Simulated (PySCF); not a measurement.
**Vertical ionisation of several complexes**

Computed with PySCF 2.14.0, r2SCAN, def2-SVP on the ligands and scalar-relativistic core potentials on the metal (def2; Stuttgart 1997 for actinides; CRENBL for Ra), no spin-orbit coupling, vacuum. One electron is taken off at the relaxed geometry; the lower of the one or two spin states computed is given. Charges are Mulliken's.

```json
{"compound": "[Au(CN)2]−", "state": "singlet", "point group": "D∞h", "M–first ligand (Å)": "1.996", "ionisation energy (eV)": "5.70", "−ε(HOMO) (eV)": "2.81", "state after": "doublet", "change of charge on M (e)": "0.36", "spin on M after (e)": "0.30"}
{"compound": "[WOF3]−", "state": "singlet", "point group": "Cs", "M–first ligand (Å)": "1.732", "ionisation energy (eV)": "2.75", "−ε(HOMO) (eV)": "-0.13", "state after": "doublet", "change of charge on M (e)": "0.64", "spin on M after (e)": "1.10"}
{"compound": "[TaO(OH)4]−", "state": "singlet", "point group": "C1", "M–first ligand (Å)": "1.801", "ionisation energy (eV)": "4.31", "−ε(HOMO) (eV)": "1.28", "state after": "doublet", "change of charge on M (e)": "0.28", "spin on M after (e)": "-0.14"}
{"compound": "[BiS2]−", "state": "singlet", "point group": "C2v", "M–first ligand (Å)": "2.419", "ionisation energy (eV)": "2.94", "−ε(HOMO) (eV)": "0.20", "state after": "doublet", "change of charge on M (e)": "0.33", "spin on M after (e)": "-0.11"}
```

Question: What follows for compound [WO3(CH3)]−, state singlet, point group C3v, M–first ligand (Å) 1.760?

Answer: ionisation energy (eV): 4.72, −ε(HOMO) (eV): 1.60, state after: doublet, change of charge on M (e): 0.23, spin on M after (e): -0.23.

One start shape was tried for each compound. Distances are means of the shortest metal–ligand contacts. Open shells may have lower solutions than those found. Not shown here to be minima: [Au(CN)2]−, [WO3(CH3)]−, [WOF3]−, [TaO(OH)4]−, [BiS2]−. Where the spin on M lies well between 0 and 1 the hole is shared, which such functionals overdo.

Time and hardware: 15 timed runs behind this (inputs of 3 to 10 atoms) took 3.5 s to 5 min of wall time each (median 14 s), on 2 threads of various AMD EPYC and Arm Neoverse processors. The hosts were shared with other jobs, which can slow a run.
